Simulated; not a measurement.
Born–Oppenheimer molecular dynamics of C$_{2}$H$_{7}$BO$_{2}$Si (13 atoms, charge 0, multiplicity 1). It starts from a relaxed structure.

Method: UKS PBE0-D4/STO-3G.

```json
{
 "ensemble": "NVT, Nosé–Hoover chain",
 "time step": "0.5 fs",
 "steps asked": "124",
 "set temperature": "1000 K",
 "thermostat": "time constant 20 fs, chain length 3",
 "seed": "347446"
}
```

Frames 2.5 fs apart, positions in Å, forces in eV/Å.

Velocities at 10.0 fs (Å/ps):

```
O 1.59 1.57 -5.91
C 8.62 0.19 0.90
B 2.79 -1.79 -6.48
C -4.84 1.70 15.16
O 1.86 0.15 -0.32
Si -2.81 0.96 -1.27
H -15.30 -23.64 -12.81
H -2.24 -57.26 9.06
H -15.09 2.68 -9.17
H -3.97 14.81 32.16
H -19.56 10.69 -9.45
H 11.47 5.77 -2.94
H -6.75 -10.48 5.47
```

```xyz
13
Properties=species:S:1:pos:R:3:forces:R:3 time_fs=10.0 energy_less_start_eV=0.837 T=454
O 1.353 -0.544 -1.490 3.70 -0.32 -2.57
C 0.779 -1.194 -0.333 1.01 -0.74 1.26
B 1.527 0.171 -0.133 -0.43 -1.89 0.16
C -0.068 0.008 -0.074 -1.03 1.83 2.23
O -0.560 0.472 -1.394 -3.28 1.59 -0.58
Si -1.300 0.270 1.364 2.21 0.71 -1.08
H 0.513 -0.009 -1.873 -0.50 0.37 -0.40
H 0.809 -2.309 -0.308 -0.53 0.95 0.20
H 2.541 0.687 0.130 -0.45 -0.05 0.45
H -0.717 1.497 -1.296 0.68 -1.38 -0.19
H -2.486 -0.391 1.212 -2.03 -1.18 -0.52
H -1.588 1.650 1.552 -0.04 0.62 -0.15
H -0.709 -0.199 2.535 0.69 -0.50 1.18
13
Properties=species:S:1:pos:R:3:forces:R:3 time_fs=12.5 energy_less_start_eV=0.730 T=564
O 1.364 -0.541 -1.509 2.02 -0.56 -2.11
C 0.803 -1.198 -0.327 0.31 -2.38 1.34
B 1.532 0.161 -0.149 -1.36 -1.78 0.30
C -0.082 0.016 -0.032 0.64 0.55 -0.53
O -0.562 0.476 -1.395 -3.24 1.11 0.82
Si -1.306 0.273 1.360 0.20 -0.33 0.44
H 0.467 -0.056 -1.911 0.45 0.52 0.33
H 0.789 -2.390 -0.282 -0.24 3.26 -0.04
H 2.499 0.697 0.123 0.45 0.39 0.60
H -0.705 1.486 -1.227 0.60 -0.91 -0.73
H -2.581 -0.390 1.174 0.17 0.02 -0.20
H -1.560 1.680 1.541 0.02 0.10 -0.14
H -0.711 -0.237 2.575 -0.01 0.02 -0.08
13
Properties=species:S:1:pos:R:3:forces:R:3 time_fs=15.0 energy_less_start_eV=0.719 T=624
O 1.382 -0.540 -1.538 0.43 -0.73 -0.97
C 0.830 -1.212 -0.315 -0.51 1.65 0.54
B 1.530 0.141 -0.163 -0.72 -0.73 0.87
C -0.092 0.027 0.009 2.18 -0.74 -3.03
O -0.576 0.483 -1.393 -2.29 -2.31 1.24
Si -1.310 0.276 1.357 -1.45 -0.75 1.68
H 0.444 -0.072 -1.933 0.79 0.52 0.84
H 0.754 -2.300 -0.256 -0.03 -0.01 0.00
H 2.475 0.727 0.149 0.07 0.04 0.31
H -0.658 1.435 -1.195 0.22 2.32 -0.48
H -2.673 -0.391 1.123 1.82 0.81 0.15
H -1.530 1.717 1.520 0.05 -0.55 -0.09
H -0.712 -0.276 2.614 -0.55 0.49 -1.07
13
Properties=species:S:1:pos:R:3:forces:R:3 time_fs=17.5 energy_less_start_eV=0.798 T=626
O 1.403 -0.541 -1.571 -0.23 -0.84 0.55
C 0.855 -1.218 -0.299 -0.91 5.38 -0.48
B 1.524 0.116 -0.174 0.74 0.98 1.67
C -0.093 0.035 0.038 2.70 -1.27 -4.29
O -0.599 0.484 -1.386 -1.48 -0.09 1.95
Si -1.319 0.277 1.357 -1.32 -0.29 1.44
H 0.462 -0.058 -1.908 0.14 0.48 0.47
H 0.711 -2.220 -0.227 -0.28 -4.01 0.16
H 2.453 0.759 0.194 -0.60 -0.60 -0.18
H -0.592 1.487 -1.196 0.28 -0.15 -0.87
H -2.668 -0.347 1.077 1.47 0.58 0.20
H -1.495 1.725 1.494 -0.05 -0.54 0.05
H -0.743 -0.289 2.596 -0.45 0.37 -0.67
13
Properties=species:S:1:pos:R:3:forces:R:3 time_fs=20.0 energy_less_start_eV=0.741 T=734
O 1.425 -0.546 -1.604 -0.74 -0.46 1.83
C 0.876 -1.202 -0.284 -2.70 -1.88 -0.67
B 1.522 0.095 -0.175 1.64 2.42 1.87
C -0.081 0.038 0.046 1.98 -1.09 -4.15
O -0.629 0.484 -1.372 0.05 1.80 1.85
Si -1.329 0.277 1.360 0.84 0.81 0.02
H 0.489 -0.015 -1.856 -0.58 0.13 -0.32
H 0.658 -2.318 -0.192 0.78 1.59 -0.32
H 2.399 0.760 0.232 -0.12 -0.44 -0.22
H -0.509 1.540 -1.247 -0.20 -2.21 -0.71
H -2.584 -0.271 1.038 -0.90 -0.53 -0.27
H -1.463 1.705 1.469 -0.19 0.15 0.23
H -0.801 -0.283 2.542 0.15 -0.30 0.86
13
Properties=species:S:1:pos:R:3:forces:R:3 time_fs=22.5 energy_less_start_eV=1.025 T=593
O 1.444 -0.553 -1.631 -1.75 0.34 2.85
C 0.885 -1.192 -0.273 -3.14 -4.04 -1.28
B 1.529 0.087 -0.166 1.07 2.14 0.97
C -0.058 0.035 0.033 0.69 -0.60 -2.82
O -0.661 0.490 -1.350 1.06 -0.63 0.81
Si -1.339 0.280 1.363 2.59 1.06 -0.83
H 0.487 0.034 -1.818 -0.40 -0.80 -0.75
H 0.646 -2.351 -0.173 1.09 2.89 -0.42
H 2.340 0.739 0.262 1.21 0.47 0.27
H -0.432 1.482 -1.340 -0.24 0.17 0.09
H -2.546 -0.220 0.981 -2.25 -1.09 -0.65
H -1.440 1.691 1.458 -0.24 0.68 0.36
H -0.855 -0.294 2.533 0.32 -0.59 1.42
13
Properties=species:S:1:pos:R:3:forces:R:3 time_fs=25.0 energy_less_start_eV=0.857 T=764
O 1.458 -0.558 -1.649 -2.53 0.78 3.52
C 0.880 -1.200 -0.268 -1.33 1.25 -2.29
B 1.542 0.090 -0.152 0.69 1.32 0.20
C -0.030 0.029 0.006 -0.54 0.00 -0.86
O -0.690 0.494 -1.324 1.31 -2.03 -0.15
Si -1.344 0.284 1.365 1.17 -0.35 -0.81
H 0.463 0.039 -1.823 0.21 -1.48 -0.69
H 0.693 -2.238 -0.176 0.12 -1.69 -0.01
H 2.344 0.739 0.307 1.14 0.35 0.19
H -0.363 1.428 -1.435 -0.06 1.58 0.46
H -2.621 -0.225 0.889 0.26 -0.04 0.24
H -1.430 1.713 1.466 -0.19 0.19 0.33
H -0.896 -0.335 2.599 -0.25 0.13 -0.12
13
Properties=species:S:1:pos:R:3:forces:R:3 time_fs=27.5 energy_less_start_eV=1.119 T=629
O 1.463 -0.562 -1.655 -2.58 0.50 3.49
C 0.867 -1.202 -0.274 0.24 3.54 -2.56
B 1.559 0.101 -0.135 1.18 1.20 0.15
C -0.004 0.022 -0.027 -1.63 0.71 0.99
O -0.715 0.492 -1.297 2.24 0.47 -1.50
Si -1.347 0.288 1.365 0.15 -0.92 -0.78
H 0.449 -0.041 -1.867 0.57 -0.97 -0.27
H 0.752 -2.216 -0.180 -0.25 -3.47 0.17
H 2.411 0.756 0.361 -0.22 -0.64 -0.58
H -0.304 1.444 -1.504 -1.02 -1.12 1.01
H -2.690 -0.235 0.806 1.91 0.64 0.96
H -1.431 1.747 1.495 -0.10 -0.60 0.20
H -0.952 -0.371 2.663 -0.50 0.66 -1.27
13
Properties=species:S:1:pos:R:3:forces:R:3 time_fs=30.0 energy_less_start_eV=1.073 T=702
O 1.458 -0.563 -1.647 -1.53 -0.39 2.81
C 0.854 -1.191 -0.292 1.24 -2.81 -1.40
B 1.584 0.119 -0.117 0.39 0.42 -0.29
C 0.015 0.019 -0.056 -2.48 1.57 2.24
O -0.733 0.490 -1.276 1.68 -0.01 -1.87
Si -1.349 0.290 1.363 0.56 -0.59 -1.17
H 0.466 -0.178 -1.930 0.25 0.37 0.08
H 0.800 -2.359 -0.179 0.00 2.72 -0.42
H 2.473 0.739 0.385 -0.58 -0.71 -0.76
H -0.297 1.410 -1.517 -0.72 -0.79 0.84
H -2.656 -0.210 0.775 1.44 0.48 0.82
H -1.438 1.748 1.536 -0.03 -0.70 0.06
H -1.037 -0.372 2.659 -0.22 0.44 -0.95
13
Properties=species:S:1:pos:R:3:forces:R:3 time_fs=32.5 energy_less_start_eV=1.250 T=614
O 1.448 -0.566 -1.629 0.14 -1.23 1.98
C 0.848 -1.190 -0.318 2.22 -2.52 -0.39
B 1.611 0.139 -0.101 -2.19 -1.42 -1.39
C 0.022 0.024 -0.075 -2.33 1.65 2.98
O -0.746 0.487 -1.260 -0.05 -2.81 -1.13
Si -1.350 0.291 1.359 2.62 0.37 -1.62
H 0.496 -0.298 -1.992 -0.48 1.41 0.12
H 0.847 -2.373 -0.200 -0.27 3.08 -0.45
H 2.509 0.684 0.367 0.40 0.10 -0.18
H -0.327 1.343 -1.485 0.77 2.21 -0.16
H -2.544 -0.160 0.787 -1.12 -0.44 -0.38
H -1.448 1.712 1.583 -0.01 0.04 0.02
H -1.137 -0.350 2.603 0.28 -0.44 0.61
13
Properties=species:S:1:pos:R:3:forces:R:3 time_fs=35.0 energy_less_start_eV=1.386 T=548
O 1.437 -0.574 -1.602 0.52 -1.05 0.53
C 0.852 -1.200 -0.347 1.86 4.26 0.17
B 1.626 0.152 -0.091 -3.54 -2.37 -1.94
C 0.018 0.037 -0.079 -1.18 0.68 3.41
O -0.757 0.476 -1.249 0.81 -0.35 -1.82
Si -1.345 0.293 1.351 3.56 0.48 -1.38
H 0.504 -0.341 -2.046 -0.08 1.52 0.59
H 0.880 -2.231 -0.245 -0.32 -2.76 0.24
H 2.566 0.630 0.336 0.68 0.37 0.06
H -0.326 1.375 -1.454 -0.31 0.19 0.06
H -2.493 -0.133 0.778 -2.51 -0.87 -1.15
H -1.459 1.677 1.632 0.01 0.76 0.01
H -1.224 -0.353 2.579 0.51 -0.87 1.23
13
Properties=species:S:1:pos:R:3:forces:R:3 time_fs=37.5 energy_less_start_eV=1.213 T=699
O 1.428 -0.585 -1.573 0.51 0.22 -1.60
C 0.865 -1.191 -0.376 0.58 3.56 1.91
B 1.623 0.153 -0.092 -1.73 -1.58 -1.34
C 0.008 0.054 -0.066 -0.26 -0.22 2.94
O -0.766 0.462 -1.244 1.79 1.94 -2.20
Si -1.333 0.296 1.341 0.34 -0.91 -0.61
H 0.508 -0.295 -2.065 0.44 1.04 1.12
H 0.895 -2.225 -0.280 -0.37 -2.64 0.32
H 2.655 0.593 0.304 -0.89 -0.17 -0.39
H -0.342 1.425 -1.419 -1.25 -1.70 0.21
H -2.567 -0.149 0.710 0.22 0.19 0.15
H -1.469 1.681 1.682 0.11 0.35 -0.18
H -1.284 -0.401 2.616 0.51 -0.10 -0.33
```

Of the whole run (62 fs, mean temperature of the second half 765 K): The conserved energy stayed within 1.3 meV per atom of its start (net change 0.55 meV per atom), so the integration is sound. The mean temperature of the second half is 24 % below the set value. A run of 0.062 ps of so small a system gives no equilibrium averages. Limits of this set-up: minimal basis.

Time of the run: 9.6 min on 1 thread of Arm Neoverse V2, on a shared host, peak memory 0.16 GiB.
